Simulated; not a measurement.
Reaction (redistribution): `N#[C][Sn]([F])([F])[C]#N` + `BC` → `[CH3][Sn]([F])([F])[C]#N` + `BC#N`

Computed with an electronic-structure code on PBE0-D4/def2-TZVP structures; ΔE is electronic, products minus reactants. CBS: MP2 limit from def2 TZ/QZ plus the TZ coupled-cluster correction, frozen cores. This one scheme is used for every species. Functionals use def2-TZVPP. B3LYP here is the variant with VWN-RPA as its local correlation; programs differ in this. HSE06 is defined as in plane-wave codes. Elements past krypton have def2 core potentials. For Sn outer-core shells are correlated without core-valence functions, which leaves a few kJ/mol of doubt a bond.

`N#[C][Sn]([F])([F])[C]#N`:

```xyz
7

N    -1.274    0.032   -2.691
C    -0.783   -0.153   -1.668
Sn    0.105   -0.454    0.178
F    -1.016   -1.545    1.223
F     1.705   -1.416   -0.066
C     0.520    1.281    1.227
N     0.744    2.255    1.797
```

`BC`:

Cartesian coordinates in Å:
```
B -0.359 0.083 0.798
C 0.214 -0.019 -0.636
H -0.008 0.956 1.541
H -1.116 -0.745 1.219
H 0.557 0.922 -1.069
H 1.122 -0.636 -0.504
H -0.410 -0.561 -1.349
```

`[CH3][Sn]([F])([F])[C]#N`:

```xyz
9

C    -1.076    0.830    0.672
Sn    0.568   -0.371    0.150
F     2.208    0.406    0.715
F     0.520   -2.048    1.043
C     0.865   -0.845   -1.871
N     0.960   -1.061   -2.998
H    -1.992    0.336    0.352
H    -0.978    1.797    0.182
H    -1.075    0.955    1.754
```

`BC#N`:

```xyz
5

B     0.046    0.057   -0.605
C    -0.068   -0.085    0.905
N    -0.155   -0.192    2.051
H    -0.878   -0.259   -1.283
H     1.056    0.479   -1.068
```

| level | ΔE (kJ/mol) | difference from CCSD(T)/CBS |
| --- | --- | --- |
| PBE-D4 | -69.9 | -4.3 |
| revPBE-D4 | -67.9 | -2.3 |
| PBE0-D4 | -68.6 | -3.0 |
| B3LYP-D4 | -71.9 | -6.3 |
| ωB97X-V | -64.2 | 1.4 |
| ωB97M-V | -64.8 | 0.8 |
| PBE-QIDH | -65.2 | 0.4 |
| BLYP | -73.1 | -7.5 |
| r2SCAN | -69.8 | -4.2 |
| B3LYP | -72.0 | -6.4 |
| HSE06 | -68.7 | -3.1 |
| MP2/def2-SVP | -53.1 | 12.5 |
| MP2/def2-TZVPP | -64.0 | 1.6 |
| HF/def2-QZVPP | -64.1 | 1.5 |
| MP2/def2-QZVPP | -66.2 | -0.6 |
| MP2/CBS(def2) | -68.3 | -2.7 |
| CCSD(T)/CBS | -65.6 | 0 |

Largest T1 diagnostic among the species: 0.015.

Leaving LDA and LC-ωPBE aside and taking each functional with its dispersion term where it has one, the values, not all of them listed here, spread over 11.1 kJ/mol, from BLYP-D4 to B97M-V. At CCSD(T), def2-SVP lies +11.4 kJ/mol from the extrapolated value and def2-TZVPP +4.2 kJ/mol.

CCSD(T)/CBS has its own doubt, a few kJ/mol and more with outer-core shells, so smaller differences from it don't rank the levels.

Wall times of runs on species here (5 to 9 atoms): CCSD(T)/def2-SVP single point (4 runs), 0.35 to 20 s each on 2 to 4 threads, plus one NVIDIA H100 GPU for one of the runs; BLYP-D4/def2-TZVPP single point (4 runs), 0.65 to 6.5 s each on 2 to 4 threads; B3LYP-D4/def2-TZVPP single point (4 runs), 1 to 14 s each on 2 to 4 threads; B97M-V/def2-TZVPP single point (4 runs), 2.5 to 28 s each on 2 to 4 threads; PBE0-D4/def2-TZVP relaxation (4 runs), 5.5 to 37 s each on 2 to 4 threads, plus one NVIDIA H100 GPU for one of the runs; PBE0-D4/def2-TZVP vibrational analysis (4 runs), 11 s to 4 min each on 2 to 4 threads, plus one NVIDIA H100 GPU for one of the runs. The processor was AMD EPYC 7R13 (where recorded). Some hosts and some GPUs were shared, so the times are rough. The program was a development build.
